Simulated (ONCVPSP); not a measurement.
**Am: ONCV pseudisation with PBEsol, scalar-relativistic reference atom.**

ONCVPSP 4.0.1 input, shortened (lines: element, Z, core and valence counts, functional; n l f; lmax; l rc ep ncon nbas qcut; lloc lpopt rc5 dvloc0; l nproj debl; icmod fcfact rcfact), PBEsol, scalar-relativistic:

```
  Am 95.00   12    5  -116133      upf
    1    0    2.00
    2    0    2.00
    2    1    6.00
    3    0    2.00
    3    1    6.00
    3    2   10.00
    4    0    2.00
    4    1    6.00
    4    2   10.00
    4    3   14.00
    5    0    2.00
    5    1    6.00
    5    2   10.00
    5    3    7.00
    6    0    2.00
    6    1    6.00
    7    0    2.00
    3
    0    2.25    0.00    3    7    4.30
    1    1.90    0.00    4    7    4.30
    2    1.05    0.00    4    8   15.30
    3    1.00    0.00    4    7   10.10
    4    5    0.85    4.00
    0    2    0.60
    1    2    2.50
    2    2    0.80
    3    2    0.80
    3    3.75    1.75
```

In the d channel the program set the typed energies aside and used -4.084, 0.250 Ha.

Poles of the logarithmic derivatives, all-electron (AE) and pseudo (PS). s: poles at -1.7, 3.6 (AE) and -1.7, 2.2, 4.4 (PS) Ha. p: poles at 0.6 (AE) and 0.6 (PS) Ha. d: poles at -1.2 (AE) and -1.2 (PS) Ha. f: poles at no energy (AE) and no energy (PS) Ha. Test radii: s 2.28, p 1.93, d 1.07, f 1.01 bohr.

* Cutoffs needed: 173 Ha and 206 Ha (the cutoffs (Ha) at which the residual kinetic energy of the hardest occupied pseudo-wave falls to 1 and 0.1 mHa per electron)
* Ghost test: ghosts flagged at negative energy: s at -434.5 eV, p at -194.2 eV, f at -712.7 eV; no localised positive-energy state flagged; a true bound ghost makes a file unfit for plane-wave use
* Configuration tests: 2 of 4 tests not solved or not reliable
* rms error of d²Exc/dni dnj: 4.04 mHa without and 2.02 mHa with the model core

Timing: the ONCVPSP run behind this took 4.3 s of wall time on one thread (processor not recorded).
